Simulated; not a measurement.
Reactions of C2H4ClNOSi (`N=C1OC1([SiH3])Cl`).

Computed with an electronic-structure code on PBE0-D4/def2-TZVP structures; ΔE is electronic, products minus reactants. CCSD(T)/CBS is the MP2 limit (def2-TZVPP, def2-QZVPP) plus CCSD(T) − MP2 in def2-TZVPP, frozen cores. This one scheme is used for every species, atoms too. For atomizations the MP2-based limit and the directly extrapolated one differ by several kJ/mol either way, and by 10 to 25 for some Ge, Se and Sn compounds, so smaller differences from it don't rank the levels. Functionals use def2-TZVPP. B3LYP here is the variant with VWN-RPA as its local correlation; programs differ in this. Open shells (•) are unrestricted, without spin–orbit coupling. Spin–orbit coupling would lower the free atoms: a little for C, Cl, O, Si. Each species was taken in one conformer, which may not be the lowest.

| reaction | B3LYP-D4 (kJ/mol) | PBE0-D4 (kJ/mol) | CCSD/CBS(def2) (kJ/mol) | MP2/CBS(def2) (kJ/mol) |
| --- | --- | --- | --- | --- |
| `N=C1OC1([SiH3])Cl` → `O[SiH](Cl)C1=CN1` | -164 | -160 | -195 | -200 |
| `N=C1OC1([SiH3])Cl` → 2 C• + Cl• + 4 H• + N• + O• + Si• | 3638 | 3670 | 3536 | 3743 |
| `N=C1OC1([SiH3])Cl` → `N[Si]1(Cl)C=C1O` | -274 | -285 | -303 | -308 |
| `N=C1OC1([SiH3])Cl` → `C[SiH](Cl)N=C=O` | -514 | -502 | -517 | -528 |
| `N=C1OC1([SiH3])Cl` → `CO[SiH](Cl)C#N` | -418 | -389 | -451 | -449 |
| `N=C1OC1([SiH3])Cl` → `C[Si](O)(Cl)C#N` | -523 | -502 | -562 | -567 |

**Question.** Give the CCSD(T)/CBS values in the same order. (Estimate.)

**Answer.** The calculation gave: -189, 3628, -295, -510, -439, -551 kJ/mol.

Largest T1 diagnostic: 0.015, for `N=C1OC1([SiH3])Cl`.

Wall times of runs on species here (10 atoms): PBE0-D4/def2-TZVPP single point (6 runs), 2.2 to 4 s each; MP2/def2-QZVPP single point (6 runs), 15 to 36 s each; PBE0-D4/def2-TZVP relaxation (6 runs), 23 s to 1.9 min each; CCSD(T)/def2-TZVPP single point (6 runs), 56 s to 4.1 min each. They ran on 4 threads of various Arm Neoverse and Intel Xeon processors (where recorded). Some hosts were shared, so the times are rough. The program was a development build.
